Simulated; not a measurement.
Complexes of La with 0 d electrons: r2SCAN-D4/def2-TZVP single points on relaxed structures, gas phase. Core potentials for La, no spin–orbit coupling. Names give formal oxidation states. A dash marks a value that wasn't run or was left out as unsound. The structures are stationary points that may keep the symmetry of their start. Remarks come from the PBE and PBE0 runs and from stability tests at other levels; not every state was tested. HOMO above LUMO (over both spins in singlets and doublets, within one spin in higher multiplets; at PBE or PBE0), or a gap under 0.15 eV within one spin, warns that the state may not be the lowest or that an electron is smeared out.

```json
{"species": "LaCp2(fmdMe) (C13H17LaN2)", "atoms": "33", "state": "singlet", "geometry": "r2SCAN-D4/def2-SVP", "HOMO (eV)": "-4.93", "LUMO (eV)": "-1.66", "gap (eV)": "3.27", "vertical triplet (eV)": "–", "point group (within 0.1 Å)": "–", "remarks": "gap within one spin near zero at PBE or PBE0 (triplet), HOMO above LUMO (triplet)"}
{"species": "LaCp2F(THF) (C14H18FLaO)", "atoms": "35", "state": "singlet", "geometry": "PBE-D4/def2-SVP", "HOMO (eV)": "-5.31", "LUMO (eV)": "-0.98", "gap (eV)": "4.33", "vertical triplet (eV)": "4.10", "point group (within 0.1 Å)": "–", "remarks": "gap within one spin near zero at PBE or PBE0 (triplet)"}
{"species": "La(NH2)3 (LaN3H6)", "atoms": "10", "state": "singlet", "geometry": "r2SCAN-D4/def2-SVP", "HOMO (eV)": "-4.95", "LUMO (eV)": "-1.37", "gap (eV)": "3.59", "vertical triplet (eV)": "3.09", "point group (within 0.1 Å)": "C3v", "remarks": "–"}
{"species": "LaF3", "atoms": "4", "state": "singlet", "geometry": "PBE0-D4/def2-TZVP", "HOMO (eV)": "-8.41", "LUMO (eV)": "-2.26", "gap (eV)": "6.15", "vertical triplet (eV)": "5.88", "point group (within 0.1 Å)": "C3v", "remarks": "gap within one spin near zero at PBE or PBE0 (triplet)"}
{"species": "La(NMe2)3 (C6H18LaN3)", "atoms": "28", "state": "singlet", "geometry": "PBE-D4/def2-SVP", "HOMO (eV)": "-4.34", "LUMO (eV)": "-1.54", "gap (eV)": "2.80", "vertical triplet (eV)": "2.32", "point group (within 0.1 Å)": "C3", "remarks": "–"}
{"species": "LaCl3", "atoms": "4", "state": "singlet", "geometry": "PBE-D4/def2-SVP", "HOMO (eV)": "-7.86", "LUMO (eV)": "-3.08", "gap (eV)": "4.79", "vertical triplet (eV)": "4.53", "point group (within 0.1 Å)": "C3v", "remarks": "gap within one spin near zero at PBE or PBE0 (triplet)"}
{"species": "La(3-CNacac)3 (C18H18LaN3O6)", "atoms": "46", "state": "singlet", "geometry": "PBE-D4/def2-SVP", "HOMO (eV)": "-6.41", "LUMO (eV)": "-2.96", "gap (eV)": "3.46", "vertical triplet (eV)": "3.06", "point group (within 0.1 Å)": "D3", "remarks": "gap within one spin near zero at PBE or PBE0 (triplet)"}
{"species": "LaBr3", "atoms": "4", "state": "singlet", "geometry": "PBE0-D4/def2-SVP", "HOMO (eV)": "-7.46", "LUMO (eV)": "-3.26", "gap (eV)": "4.21", "vertical triplet (eV)": "4.00", "point group (within 0.1 Å)": "C3v", "remarks": "gap within one spin near zero at PBE or PBE0 (triplet)"}
{"species": "LaMe3 (C3H9La)", "atoms": "13", "state": "singlet", "geometry": "PBE0-D4/def2-SVP", "HOMO (eV)": "-5.14", "LUMO (eV)": "-1.83", "gap (eV)": "3.31", "vertical triplet (eV)": "2.82", "point group (within 0.1 Å)": "C3", "remarks": "gap within one spin near zero at PBE or PBE0 (triplet)"}
{"species": "fac-La(sacac)3 (C15H21LaO3S3)", "atoms": "43", "state": "singlet", "geometry": "PBE-D4/def2-SVP", "HOMO (eV)": "-5.32", "LUMO (eV)": "-2.67", "gap (eV)": "2.65", "vertical triplet (eV)": "2.30", "point group (within 0.1 Å)": "C3", "remarks": "gap within one spin near zero at PBE or PBE0 (triplet)"}
```

The gap (eV) runs from 2.65 (fac-La(sacac)3) to 6.15 (LaF3). The vertical triplet (eV) runs from 2.30 (fac-La(sacac)3) to 5.88 (LaF3).

Wall times, where recorded: PBE0-D4/def2-TZVP single point (9 runs, 4 to 46 atoms), 1 to 8.5 s each on 2 to 4 threads, plus one NVIDIA H100 GPU for 4 of the runs; PBE0-D4/def2-SVP single point (43 atoms), 5 s on one NVIDIA H100 GPU, with 2 threads; PBE0-D4/def2-TZVP relaxation (4 atoms), 5.5 s on 4 threads; r2SCAN-D4/def2-TZVP single point (24 runs, 4 to 46 atoms), 2.4 to 50 s each on 2 to 4 threads, plus one NVIDIA H100 GPU for 9 of the runs; PBE0-D4/def2-SVP relaxation (2 runs, 4 to 13 atoms), 19 to 29 s each on 4 threads; r2SCAN-D4/def2-SVP relaxation (2 runs, 10 to 33 atoms), 33 to 47 s each on 2 to 4 threads, plus one NVIDIA H100 GPU for one of the runs; PBE-D4/def2-SVP relaxation (5 runs, 4 to 46 atoms), 6.5 s to 2.9 min each on 2 to 4 threads, plus one NVIDIA H100 GPU for 4 of the runs. They ran on 2 to 4 threads of various AMD EPYC and Arm Neoverse processors, plus one NVIDIA H100 GPU for 19 of the runs. Launch command of the longest: `dft run in.yaml --threads 2 --pin off --events-out ev --progress --plain --max-ram 32768MiB --backend cuda --devices 0, --max-vram 18GiB`. Each time covers all that its run computed. The hosts and some GPUs were shared, so the times are rough. The program was a development build.
